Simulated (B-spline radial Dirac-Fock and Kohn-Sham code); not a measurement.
A summary of the ionisation energies of hassium (Z = 108) against charge, from Dirac-Fock (average of configuration) total-energy differences with a finite nucleus, the Breit interaction including its frequency dependence, and self-energy and vacuum-polarisation corrections and from the NIST table. The largest relative steps of the computed values, from charge +5 on, come at Hs⁵⁺ (103 electrons left, 48.88 to 61.71 eV); Hs⁶⁺ (102 electrons left, 61.71 to 75.13 eV); Hs⁸⁰⁺ (28 electrons left, 7343.6 to 11355.0 eV); Hs⁹⁸⁺ (10 electrons left, 18434.0 to 38930.7 eV). The median of |NIST − computed| / NIST over the 61 ions is 1.66 %.

```
charge  computed (eV)  NIST (eV)
     0           8.05        7.6
     4          48.88       51.2
    30          995.3        984
    34         1153.1       1140
    38         1317.0       1338
    65         4663.6       4610
    69         5038.2       5110
    73         6042.5       5780
    77         6431.9       6950
    81        11567.5      11390
    85        12434.0      12250
    89        13326.9      13600
    93        15643.6      14800
    97        18434.0      18400
   101        40680.9      37500
   107       194908.9     194911
```
